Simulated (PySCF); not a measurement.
Input for PySCF:
```python
from pyscf import gto, scf, dft

mol = gto.M(
    atom='''
C    -0.689957    2.537950   -0.371269
O     0.028887    1.550933   -0.148849
Si   -0.151824   -0.024694    0.305095
O     1.238395   -0.972774    0.087430
C     2.551290   -0.559185    0.225219
O    -1.319267   -0.675867   -0.270051
C    -1.764169   -1.729850   -0.430087
H    -1.441337    2.201070   -0.761887
H    -0.908850    3.044561    0.654237
H    -0.311527    3.374321   -0.880452
H     2.842996   -0.816247    1.323141
H     3.248627   -1.359869   -0.370662
H     3.054485    0.323828   -0.037313
H    -2.527674   -1.913351   -1.206939
H    -1.028132   -2.616080   -0.487019
H    -2.369125   -2.106272    0.570673
''',
    basis='sto-3g',
    charge=0,
    spin=1,
    verbose=3,
)

mf = dft.UKS(mol)
mf.xc = 'pbe0'
mf.kernel()
g = mf.nuc_grad_method()
grad = g.kernel()
```

Question: What number of basis functions does PBE0/STO-3G, gradient (PySCF) give?

Answer: 48

Question: Estimate the nuclear repulsion energy that PBE0/STO-3G, gradient returns for this input.

Answer: 418.8082 Eh

Question: What <S^2> does PBE0/STO-3G, gradient give?

Answer: 0.752

Question: What Mulliken (on the basis functions themselves) charges in atom order does PBE0/STO-3G, gradient give?

Answer: C1 -0.16, O2 -0.40, Si3 0.95, O4 -0.34, C5 -0.12, O6 -0.46, C7 -0.03, H8 0.11, H9 0.05, H10 0.09, H11 0.05, H12 0.05, H13 0.09, H14 0.06, H15 0.04, H16 0.01

Question: What is the computed HOMO energy (PBE0/STO-3G, gradient)?

Answer: -1.33 eV

These values belong to the state on which the SCF converged, which isn't shown to be the lowest.

Question: Roughly what does it cost on one core?

Answer: roughly 40 core-seconds.
